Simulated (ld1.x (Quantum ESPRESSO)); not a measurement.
## How hard is this Po TM potential?

ld1.x (Quantum ESPRESSO) 7.5 input, shortened:

```
&input
   title='Po', zed=84., rel=1, dft='PW91', iswitch=3,
   config='[Xe] 4f14 5d10 6s2 6p4'
 /
 &inputp
   pseudotype=2, tm=.true., lloc=0,
   nlcc=.true., rcore=1.30
 /
2
6P  2  1   4.00   0.00  1.75  1.75  0.0
6S  1  0   2.00   0.00  1.95  1.95  0.0
 &test
   configts(1)='6s2 6p4'
 /
```

The pseudo-atom Hamiltonian at the reference potential is diagonalised in spherical Bessel functions j_l(qr) that vanish at 20 bohr, with q² up to the cutoff. All-electron valence levels (Ry): 6p -0.4170, 6s -1.2485.

**Question.** How do the lowest levels (Ry) of each channel move with the cutoff, and are there ghosts?

**Answer.**

```tsv
cutoff (Ry)	p #1	s #1	d #1	f #1	Σ f·Δε (mRy)
8	-0.2412	-1.1882	0.0254	0.1163	823.9
18	-0.3433	-1.2341	0.0229	0.1163	323.6
30	-0.4097	-1.2463	0.0216	0.1163	33.7
50	-0.4163	-1.2482	0.0215	0.1163	3.7
70	-0.4166	-1.2485	0.0214	0.1163	1.6
110	-0.4169	-1.2485	0.0214	0.1163	0.5
400	-0.4170	-1.2485	0.0214	0.1163	0.0
```

Result: no extra level below or beside the all-electron valence levels (p, s, d, f tested); 10 mRy is reached at 35 Ry and 1 mRy at 90 Ry.

Its largest configuration-test error is -474 meV.

Run time: the calculation behind this needed 2.5 s on one thread (processor not recorded).
